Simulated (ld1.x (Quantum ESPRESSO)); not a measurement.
## LDA (PZ) ultrasoft dataset for Pr, scalar-relativistic all-electron reference.

- Element: Pr
- Generator: ld1.x (Quantum ESPRESSO) 7.5
- Type: ultrasoft
- Functional: LDA (PZ)
- Relativity: scalar-relativistic
- Frozen core: [Kr] 4d10
- Valence charge: 13
- Reference configuration: 4f3 5s2 5p6 5d0 6s1.5 6p0.5
- Partial waves: 5s (bound): rcut 2.35, rcutus 2.60 bohr; 6s (bound): rcut 2.35, rcutus 2.60 bohr; 5p (bound): rcut 2.30, rcutus 2.75 bohr; 6p (bound): rcut 2.30, rcutus 2.75 bohr; 5d (bound, empty): rcut 4.05, rcutus 4.35 bohr; 5d channel at 4.55 Ry: rcut 4.05, rcutus 4.35 bohr; 4f (bound): rcut 1.20, rcutus 1.45 bohr; 4f channel at 1.2 Ry: rcut 1.20, rcutus 1.45 bohr
- Local potential: all-electron potential smoothed inside 1.10 bohr (lloc = -1)
- Core correction: Bessel-smoothed model core inside 1.20 bohr
- Augmentation charge: PSQ, radius 1.20 bohr

Calculated quality:

```json
{
 "Ghost test": "ghost state, extra bound levels that the all-electron valence spectrum of the same l lacks: d at -101.2 eV (s, p not tested); a true bound ghost makes a file unfit for plane-wave use (spherical-Bessel basis up to 400 Ry, 20 bohr box)",
 "Configuration tests": "1 of 9 tests not solved or not reliable; not counted: 4f1 5s2 5p6 5d0 6s0 6p0 (solver errors, printed error -578 eV)",
 "Lowest eigenvalue of the overlap operator": "-0.49 (p channel); it is negative, so in a basis up to 400 Ry S is not positive definite and the file is unfit for use",
 "Density cutoff estimated by the generator": "405 Ry"
}
```

Note: ghost state, extra bound levels that the all-electron valence spectrum of the same l lacks: d at -101.2 eV (s, p not tested). A true bound ghost makes a file unfit for plane-wave use. Its overlap operator is not positive definite in a basis up to 400 Ry (lowest eigenvalue s -0.07, p -0.49), so the file is unfit for use: the generalised eigenproblem breaks down once the basis is large enough, and its test numbers describe a broken file.

Generation and tests took about 5.7 s on one core of a shared server CPU.
